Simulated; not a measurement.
Nudged elastic band run: BF2H3N

input.yaml

```yaml
crystal:
  periodic: [false, false, false]
  atoms:
    - { symbol: B, position_ang: [-0.042653, 0.155, 0.460712] }
    - { symbol: H, position_ang: [-0.024145, -1.20327, 0.216617] }
    - { symbol: F, position_ang: [1.0657, 0.69938, -0.085918] }
    - { symbol: "N", position_ang: [-1.263692, 0.167382, -0.385542] }
    - { symbol: H, position_ang: [-2.130037, -0.212496, -0.013868] }
    - { symbol: H, position_ang: [-1.173144, 0.047767, -1.390775] }
    - { symbol: F, position_ang: [-0.233828, 0.346236, 1.783775] }
magnetization:
  spin_polarized: true
  initial_magnetization: 1
basis:
  gaussian: { orbitals: def2-SVP }
hamiltonian:
  xc: pbe0
  dispersion: d4
neb:
  order_check: false
  images: 7
  f_tol: 0.05
  max_iterations: 60
  final_atoms:
    - { symbol: B, position_ang: [0.25630062, 0.28228257, -0.21932505] }
    - { symbol: H, position_ang: [-0.13835686, -0.52437822, 1.67563243] }
    - { symbol: F, position_ang: [1.2261061, 0.77008859, -0.9685716] }
    - { symbol: "N", position_ang: [-1.06650764, 0.14493192, -0.58466169] }
    - { symbol: H, position_ang: [-1.73350174, -0.24430855, 0.07123607] }
    - { symbol: H, position_ang: [-1.43298469, 0.41488405, -1.4921826] }
    - { symbol: F, position_ang: [-0.91285479, -0.84350137, 2.10287344] }
  initial_path:
    images:
      - { positions_ang: [[-0.042653, 0.155, 0.460712], [-0.024145, -1.20327, 0.216617], [1.0657, 0.69938, -0.085918], [-1.263692, 0.167382, -0.385542], [-2.130037, -0.212496, -0.013868], [-1.173144, 0.047767, -1.390775], [-0.233828, 0.346236, 1.783775]] }
      - { positions_ang: [[-0.03215267, 0.12215795, 0.34531216], [-0.01707673, -0.91158439, 0.52192463], [1.08414239, 0.54793374, -0.23002099], [-1.28391868, 0.12709453, -0.48236439], [-2.09315833, -0.36882637, -0.18723068], [-1.28630837, 0.24542051, -1.38464489], [-0.17332661, 0.23780302, 2.00202516]] }
      - { positions_ang: [[-0.02165234, 0.08931591, 0.22991232], [-0.01000847, -0.61989878, 0.82723225], [1.10258478, 0.39648748, -0.37412398], [-1.30414536, 0.08680705, -0.57918678], [-2.05627965, -0.52515674, -0.36059336], [-1.39947274, 0.44307403, -1.37851479], [-0.11282522, 0.12937005, 2.22027533]] }
      - { positions_ang: [[-0.011152, 0.05647386, 0.11451249], [-0.0029402, -0.32821317, 1.13253988], [1.12102718, 0.24504123, -0.51822697], [-1.32437204, 0.04651958, -0.67600917], [-2.01940098, -0.68148711, -0.53395604], [-1.51263711, 0.64072754, -1.37238468], [-0.05232383, 0.02093707, 2.43852549]] }
      - { positions_ang: [[-0.00065167, 0.02363181, -0.00088735], [0.00412806, -0.03652756, 1.43784751], [1.13946957, 0.09359497, -0.66232996], [-1.34459872, 0.00623211, -0.77283156], [-1.98252231, -0.83781747, -0.70731872], [-1.62580148, 0.83838106, -1.36625457], [0.00817756, -0.08749591, 2.65677566]] }
      - { positions_ang: [[0.0635864, 0.0882945, -0.05549678], [-0.03149317, -0.15849022, 1.49729374], [1.1611287, 0.26271837, -0.73889037], [-1.27507595, 0.04090706, -0.7257891], [-1.92026717, -0.68944024, -0.51268002], [-1.57759728, 0.7325068, -1.39773658], [-0.22208053, -0.27649728, 2.5183001]] }
      - { positions_ang: [[0.12782448, 0.15295719, -0.1101062], [-0.0671144, -0.28045289, 1.55673997], [1.18278783, 0.43184178, -0.81545078], [-1.20555318, 0.07558202, -0.67874663], [-1.85801202, -0.54106301, -0.31804132], [-1.52939309, 0.62663255, -1.42921859], [-0.45233862, -0.46549864, 2.37982455]] }
      - { positions_ang: [[0.19206255, 0.21761988, -0.16471563], [-0.10273563, -0.40241555, 1.6161862], [1.20444697, 0.60096519, -0.89201119], [-1.13603041, 0.11025697, -0.63170416], [-1.79575688, -0.39268578, -0.12340262], [-1.48118889, 0.5207583, -1.46070059], [-0.6825967, -0.65450001, 2.24134899]] }
      - { positions_ang: [[0.25630062, 0.28228257, -0.21932505], [-0.13835686, -0.52437822, 1.67563243], [1.2261061, 0.77008859, -0.9685716], [-1.06650764, 0.14493192, -0.58466169], [-1.73350174, -0.24430855, 0.07123607], [-1.43298469, 0.41488405, -1.4921826], [-0.91285479, -0.84350137, 2.10287344]] }
```

Command:

```bash
$ dft run input.yaml --threads 2 --pin off --max-ram 3072MiB --backend cpu --events-out ev --progress --plain --runs-dir out
```

Output, in part (warnings, iteration lines, the closing report on the highest movable image, with atoms numbered from 0):

```
NEB end point (image 0): max|allowed force component| = 1.602e-2 eV/Å (the criterion of neb.relax_end_points is 1.000e-2)
NEB end point (image 8): max|allowed force component| = 1.159e-2 eV/Å (the criterion of neb.relax_end_points is 1.000e-2)
NEB iter   1: max|band force component| = 1.160e1 eV/Å  barrier→ = 4.9523 eV  barrier← = 3.6618 eV  Δτ_max = 0.1981 Å  (277 SCF iters)
NEB iter   2: max|band force component| = 3.473e0 eV/Å  barrier→ = 2.2460 eV  barrier← = 0.9555 eV  Δτ_max = 0.2000 Å  (266 SCF iters)
NEB iter   3: max|band force component| = 2.006e0 eV/Å  barrier→ = 1.9258 eV  barrier← = 0.6353 eV  Δτ_max = 0.2000 Å  (244 SCF iters)
NEB iter   4: max|band force component| = 9.222e-1 eV/Å  barrier→ = 1.8554 eV  barrier← = 0.5649 eV  Δτ_max = 0.2000 Å  (234 SCF iters)
NEB iter   5: max|band force component| = 1.212e0 eV/Å  barrier→ = 1.8219 eV  barrier← = 0.5314 eV  Δτ_max = 0.1005 Å  (234 SCF iters)
NEB iter   6: max|band force component| = 6.897e-1 eV/Å  barrier→ = 1.8031 eV  barrier← = 0.5126 eV  Δτ_max = 0.1010 Å  (238 SCF iters)
NEB iter   7: max|band force component| = 6.892e-1 eV/Å  barrier→ = 1.7167 eV  barrier← = 0.4262 eV  Δτ_max = 0.1001 Å  (234 SCF iters)
NEB iter   8: max|band force component| = 4.499e-1 eV/Å  barrier→ = 1.6504 eV  barrier← = 0.3599 eV  CI = image 4  Δτ_max = 0.0994 Å  (234 SCF iters)
NEB iter   9: max|band force component| = 6.660e-1 eV/Å  barrier→ = 1.6735 eV  barrier← = 0.3830 eV  CI = image 4  Δτ_max = 0.0501 Å  (238 SCF iters)
NEB iter  10: max|band force component| = 4.848e-1 eV/Å  barrier→ = 1.7150 eV  barrier← = 0.4245 eV  CI = image 4  Δτ_max = 0.0994 Å  (235 SCF iters)
NEB iter  11: max|band force component| = 5.103e-1 eV/Å  barrier→ = 1.7703 eV  barrier← = 0.4798 eV  CI = image 4  Δτ_max = 0.0501 Å  (230 SCF iters)
NEB iter  12: max|band force component| = 4.072e-1 eV/Å  barrier→ = 1.7652 eV  barrier← = 0.4746 eV  CI = image 4  Δτ_max = 0.0987 Å  (229 SCF iters)
NEB iter  13: max|band force component| = 3.714e-1 eV/Å  barrier→ = 1.7591 eV  barrier← = 0.4685 eV  CI = image 4  Δτ_max = 0.0994 Å  (229 SCF iters)
NEB iter  14: max|band force component| = 5.235e-1 eV/Å  barrier→ = 1.7582 eV  barrier← = 0.4676 eV  CI = image 4  Δτ_max = 0.0499 Å  (207 SCF iters)
NEB iter  15: max|band force component| = 3.430e-1 eV/Å  barrier→ = 1.7577 eV  barrier← = 0.4672 eV  CI = image 4  Δτ_max = 0.0498 Å  (198 SCF iters)
NEB iter  16: max|band force component| = 2.434e-1 eV/Å  barrier→ = 1.7574 eV  barrier← = 0.4669 eV  CI = image 4  Δτ_max = 0.0997 Å  (190 SCF iters)
NEB iter  17: max|band force component| = 2.273e-1 eV/Å  barrier→ = 1.7574 eV  barrier← = 0.4668 eV  CI = image 4  Δτ_max = 0.0500 Å  (201 SCF iters)
NEB iter  18: max|band force component| = 1.775e-1 eV/Å  barrier→ = 1.7574 eV  barrier← = 0.4668 eV  CI = image 4  Δτ_max = 0.0998 Å  (189 SCF iters)
NEB iter  19: max|band force component| = 1.476e-1 eV/Å  barrier→ = 1.7574 eV  barrier← = 0.4668 eV  CI = image 4  Δτ_max = 0.0999 Å  (191 SCF iters)
NEB iter  20: max|band force component| = 1.515e-1 eV/Å  barrier→ = 1.7574 eV  barrier← = 0.4668 eV  CI = image 4  Δτ_max = 0.0302 Å  (184 SCF iters)
NEB iter  21: max|band force component| = 8.102e-2 eV/Å  barrier→ = 1.7574 eV  barrier← = 0.4668 eV  CI = image 4  Δτ_max = 0.0155 Å  (179 SCF iters)
NEB iter  22: max|band force component| = 3.191e-2 eV/Å  barrier→ = 1.7574 eV  barrier← = 0.4668 eV  CI = image 4  Δτ_max = 0.0000 Å  (372 SCF iters)
Total energy: -7635.48653661 eV, -280.5989547018 hartree
Atom 0 at    -0.037539    -0.052091     0.051680 Å, force     0.000261     0.000366     0.000327 eV/Å
Atom 1 at     0.064870    -0.703583     1.276867 Å, force    -0.000234     0.000198    -0.000006 eV/Å
Atom 2 at     1.061263     0.540835    -0.378381 Å, force     0.000083    -0.000182    -0.000003 eV/Å
Atom 3 at    -1.252084    -0.027596    -0.618535 Å, force     0.000090    -0.000030    -0.000050 eV/Å
Atom 4 at    -2.088623    -0.464014    -0.260058 Å, force     0.000026    -0.000104     0.000148 eV/Å
Atom 5 at    -1.376332     0.493311    -1.478314 Å, force    -0.000225     0.000028    -0.000118 eV/Å
Atom 6 at    -0.173354     0.213137     1.991741 Å, force    -0.000001    -0.000275    -0.000299 eV/Å
Dipole moment:    -0.460459    -0.188926    -0.435728 e Å
```

The forces met the threshold. A structure lower than the first end lies on the path between it and the top, so the climb from that side starts below the end, which may itself be a saddle point or a shallow side well. Neighbouring images differ by up to 1.2 eV, so the band resolves the path poorly. A vibrational analysis at the climbing image gives one clearly imaginary mode, 761i cm⁻¹: a first-order saddle point.

Final band (atoms are numbered from 1 in the order of the input):

```
image  path coordinate (Å)  energy (eV)  B1–F7 (Å)  H2–F7 (Å)
    0                 0.00         0.00       1.35       2.21
    1                 0.79        -0.02       1.33       2.93
    2                 1.58        -0.01       1.33       2.45
    3                 2.37         0.53       1.39       1.76
    4                 3.16         1.76       1.96       1.19
    5                 3.71         1.44       2.43       0.96
    6                 4.26         1.36       2.76       0.95
    7                 4.82         1.32       2.80       0.94
    8                 5.37         1.29       2.83       0.94
```

Time of the run: 4.5 min on 2 threads of Arm Neoverse V1 (shared host), peak memory 0.17 GiB.
